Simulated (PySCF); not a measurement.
Job file and geometry (Å, from GFN2-xTB) of an NMR shielding run on `CC1=C[C@@H](F)[GeH2][CH2][C@H]1F`, C6H10F2Ge, GIAO PBE0/pcSseg-1 NMR shielding, non-relativistic, gas phase (PySCF); density fitting, a coarse starting grid and PySCF grid level 2 are the driver's defaults:

```
$ OMP_NUM_THREADS=1 python probes_run.py task.json out

{"job": {"kind": "nmr", "xc": "PBE0", "basis": "pcSseg-1"}, "charge": 0, "multiplicity": 1}
C      2.487921     0.161670    -0.070180
C      1.001899     0.099962    -0.236223
C      0.310859     1.066524    -0.832716
C     -1.166957     1.057762    -1.062678
F     -1.452073     0.453543    -2.289257
Ge    -2.165397     0.024155     0.332566
C     -0.693576    -0.777055     1.390801
C      0.340084    -1.129792     0.330536
F     -0.354471    -1.795173    -0.681749
H      2.884545     1.099017    -0.449235
H      2.754455     0.062907     0.982147
H      2.955832    -0.660340    -0.611221
H      0.845667     1.919447    -1.231318
H     -1.527939     2.086214    -1.170023
H     -3.013206     0.940830     1.180556
H     -3.037465    -1.001974    -0.311905
H     -0.267115    -0.079885     2.109883
H     -1.003781    -1.673519     1.925139
H      1.090917    -1.845043     0.687416
```

**Question.** What does the program print?

**Answer.** 
```
coarse grid: 73816 points
cycle   1  E = -2510.1884525496  dE =  4.521e-01  |g| = 1.075e+00  |ddm| = 4.071e+00
cycle   2  E = -2510.1043043315  dE =  8.415e-02  |g| = 1.286e+00  |ddm| = 1.470e+00
cycle   3  E = -2510.3080238281  dE = -2.037e-01  |g| = 1.748e-01  |ddm| = 9.548e-01
cycle   4  E = -2510.3120899960  dE = -4.066e-03  |g| = 6.872e-02  |ddm| = 1.576e-01
cycle   5  E = -2510.3128194164  dE = -7.294e-04  |g| = 1.093e-02  |ddm| = 6.253e-02
cycle   6  E = -2510.3128412647  dE = -2.185e-05  |g| = 6.031e-03  |ddm| = 1.419e-02
cycle   7  E = -2510.3128497541  dE = -8.489e-06  |g| = 9.755e-04  |ddm| = 5.553e-03
final grid: 157216 points
cycle   8  E = -2510.3128875166  dE =  1.123e-07  |g| = 1.431e-03  |ddm| = 3.974e-03
cycle   9  E = -2510.3128866880  dE =  8.286e-07  |g| = 2.364e-03  |ddm| = 3.064e-03
cycle  10  E = -2510.3128879849  dE = -1.297e-06  |g| = 2.237e-04  |ddm| = 1.952e-03
cycle  11  E = -2510.3128879973  dE = -1.237e-08  |g| = 3.688e-05  |ddm| = 2.152e-04
cycle  12  E = -2510.3128879975  dE = -2.092e-10  |g| = 8.430e-06  |ddm| = 3.811e-05
converged SCF energy = -2510.3128879975

GIAO shielding tensors (ppm)
atom      isotropic    diamagn.    paramagn.     s11        s22        s33       span
  0 C      160.053     245.273     -85.220    140.198    153.925    186.037     45.839
  1 C       27.965     263.199    -235.234    -91.297     20.914    154.277    245.574
  2 C       53.753     252.402    -198.648    -50.530     69.257    142.534    193.064
  3 C      104.277     242.772    -138.495     60.195     86.294    166.341    106.146
  4 F      387.062     474.760     -87.698    337.913    399.269    424.004     86.091
  5 Ge    1508.221    2753.089   -1244.868   1441.305   1514.887   1568.471    127.166
  6 C      162.244     252.240     -89.995    148.434    153.430    184.869     36.435
  7 C       94.469     242.366    -147.897     64.191     76.221    142.993     78.801
  8 F      343.559     477.966    -134.407    317.875    339.613    373.189     55.314
  9 H       29.823      29.185       0.638     25.582     28.584     35.303      9.720
 10 H       29.790      28.843       0.947     25.531     28.673     35.167      9.636
 11 H       29.371      28.023       1.348     25.379     27.488     35.246      9.868
 12 H       25.262      32.317      -7.055     21.972     25.774     28.039      6.068
 13 H       26.248      29.321      -3.073     23.437     25.303     30.003      6.566
 14 H       27.721      28.334      -0.613     21.344     21.918     39.901     18.557
 15 H       27.474      28.685      -1.211     21.145     22.291     38.987     17.842
 16 H       30.693      31.194      -0.502     26.088     28.341     37.649     11.561
 17 H       29.682      30.284      -0.602     24.673     27.158     37.216     12.543
 18 H       26.368      31.363      -4.996     23.613     24.681     30.809      7.195
```

Relativistic effects, spin–orbit coupling among them, are left out; they matter for Ge and for the light atoms bonded to it.

Size and cost of the density-fitted run: 227 basis functions, 58 s wall time on 1 thread of an Arm Neoverse V2, shared host; peak memory 1 GiB.
